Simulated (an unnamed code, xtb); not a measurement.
Final energies of [BH4O3]+ (drawn as OB(O)[OH2+]), multiplicity 1 in kcal/mol relative to the start "every atom displaced at random, sigma 0.10 A", each level at its own relaxed geometry (xtb for GFN2-xTB, else the unnamed code in def2-TZVP; correlated levels with the program's default frozen cores; the unnamed code runs restricted). A star marks a level that ends at another structure (bonds, symmetry or shape) than MP2. A few starts can't show that the lowest structure is among them.

MP2 started from a stationary point reached with PBE/def2-TZVP, and so inherits that basin.

The structure taken as zero, at frozen-core MP2/def2-TZVP:

```xyz
8

O      1.1037    -1.0005    -0.2337
B      0.3467     0.0701    -0.0277
O      0.6315     1.3617    -0.0007
O     -1.0652    -0.4035     0.2033
H      2.0551    -0.8544    -0.3429
H      0.0145     2.0511     0.2723
H     -1.2273    -1.3605     0.0873
H     -1.8588     0.1361     0.0422
```
Charge +1, spin multiplicity 1.

| start | ends at MP2 as | GFN2-xTB | PBE | PBE0 | MP2 |
|---|---|---|---|---|---|
| every atom displaced at random, sigma 0.10 A | same bonds (C1) | 0.0 | 0.0 | 0.0 | 0.0 |
| positions of B2 and O3 exchanged | OOB[OH2+] (C1) | 82.1* | 104.4 | 110.1 | [?] |
| positions of O1 and B2 exchanged | complex of BH2O2 + H2O (closest contact O···H 1.5 Å, total charge +1), O.[H]/B=[O+]/O (Cs) | 113.7* | 147.1 | 155.8 | [?] |

### Question
Estimate the withheld MP2 energies.

### Answer

- positions of B2 and O3 exchanged, MP2: 115.3
- positions of O1 and B2 exchanged, MP2: 162.5

* positions of B2 and O3 exchanged, GFN2-xTB: OOB[OH2+] (Cs); against MP2: another conformation, B–O–O–H torsions 180° against 163°.
* positions of O1 and B2 exchanged, GFN2-xTB: complex of BH2O2 + H2O (closest contact O···H 1.4 Å, total charge +1), B=[O+]O.O (Cs); against MP2: O–O 1.31 against 1.41 Å; B–O 1.18 against 1.24 Å; sorted bond angles differing by up to 36°.

positions of O1 and B2 exchanged at MP2: Which piece holds the charge is not read from the run.
positions of O1 and B2 exchanged at MP2: Distances between the pieces and their soft modes are only loosely converged.
